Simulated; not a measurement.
Geometry optimisation, DFT PBE-D3(BJ), scalar-relativistic, plane waves, PAW.

input.yaml

```yaml
crystal:
  lattice:
    - [7.1, 0.0, 0.0]
    - [-3.55, 6.14878, 0.0]
    - [0.0, 0.0, 16.15]
  atoms:
    - { symbol: Mo, position: [0.0, 0.0, 0.1594427] }
    - { symbol: Te, position: [0.3333333, 0.1666667, 0.2569659] }
    - { symbol: Te, position: [0.3333333, 0.1666667, 0.0619195] }
    - { symbol: Mo, position: [0.0, 0.5, 0.1594427] }
    - { symbol: Te, position: [0.3333333, 0.6666667, 0.2569659] }
    - { symbol: Te, position: [0.3333333, 0.6666667, 0.0619195] }
    - { symbol: Mo, position: [0.5, 0.0, 0.1594427] }
    - { symbol: Te, position: [0.8333333, 0.1666667, 0.2569659] }
    - { symbol: Te, position: [0.8333333, 0.1666667, 0.0619195] }
    - { symbol: Mo, position: [0.5, 0.5, 0.1594427] }
    - { symbol: Te, position: [0.8333333, 0.6666667, 0.2569659] }
    - { symbol: Te, position: [0.8333333, 0.6666667, 0.0619195] }
    - { symbol: O, position: [0.1861257, 0.8384159, 0.3027864], spin: 1.0 }
    - { symbol: H, position: [0.2341013, 0.854715, 0.3603715] }
magnetization:
  spin_polarized: true
basis:
  ecutwfc: 420.0
kpoints:
  mp_grid: { grid: [2, 2, 1] }
hamiltonian:
  xc: pbe
  dispersion: d3bj
scf:
  occupations: { method: gaussian, width: 0.02 }
  lower_state_search: "off"
relax:
  f_tol: 0.03
  max_steps: 60
  adjacent_minimum: "off"
```

Run as:

```bash
$ dft run input.yaml --threads 4 --pin off --max-ram 10240MiB --backend cpu --events-out ev --progress --plain --runs-dir out
```

Task: Where does it end, and by what steps?

Result: The run converged. Limits of this set-up: coarse k mesh, slab without dipole correction, a typed lattice constant that wasn't relaxed here. After 14 steps the energy has fallen by 5.640 eV; O13 moved furthest, 1.28 Å. Parted: Te2–O13 (2.15 → 3.21 Å), Te11–O13 (2.29 → 3.08 Å).

```csv
step,energy less start (eV),largest force component (eV/Å),accepted
0,0.0000,4.223,yes
1,-3.6241,1.939,yes
2,-4.6226,1.052,yes
3,-5.0363,0.713,yes
4,-5.2745,0.364,yes
5,-5.3617,0.203,yes
6,-5.3677,0.112,yes
7,-5.4116,0.456,yes
8,-5.4951,0.769,yes
9,-5.5878,0.877,yes
10,-5.6180,0.701,yes
11,-5.6364,0.178,yes
12,-5.6284,0.277,no
13,-5.6396,0.038,yes
14,-5.6399,0.026,yes
```

```xyz
14
Lattice="7.1000 0.0000 0.0000 -3.5500 6.1488 0.0000 0.0000 0.0000 16.1500" Properties=species:S:1:pos:R:3
Mo -0.092 0.073 2.413
Te 1.670 1.118 4.214
Te 1.680 1.074 0.586
Mo -1.864 3.163 2.435
Te -0.139 4.198 4.224
Te -0.098 4.171 0.607
Mo 3.438 0.065 2.424
Te 5.227 1.096 4.218
Te 5.222 1.105 0.627
Mo 1.696 3.125 2.356
Te 3.418 4.165 4.205
Te 3.475 4.175 0.597
O -1.247 4.688 6.013
H -0.562 4.838 6.691
```

Whether the end is a true minimum wasn't checked by a vibrational analysis.

Run time: 4.5 min on 4 threads of Intel(R) Xeon(R) Platinum 8488C (Sapphire Rapids), on a shared host, peak memory 2 GiB.
